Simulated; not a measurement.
Results at the PBE0-D4/def2-TZVP geometry: size of the dipole moment (ωB97M-V/def2-TZVPP) 1.47 D; LUMO energy (B3LYP/def2-TZVPP) -0.49 eV; HOMO energy (ωB97M-V/def2-TZVPP) -8.81 eV.

Task: Which molecule gave them?
A. `CC1(S)C=N1`
B. `C1=NCCS1`
C. `C#CSCN`
D. `C#CB(O)F`

Result: B. The others give `CC1(S)C=N1`: 2.29, -1.13, -8.91; `C#CB(O)F`: 2.90, -1.25, -10.98; `C#CSCN`: 1.00, -0.47, -8.67.

B3LYP here is the variant with VWN-RPA as its local correlation; programs differ in this.

Wall times of runs on species here: PBE0-D4/def2-TZVP vibrational analysis (2 runs), 73 s to 2.4 min each. They ran on 2 to 4 threads of Arm Neoverse V2 (where recorded). Some shared hosts; development build.
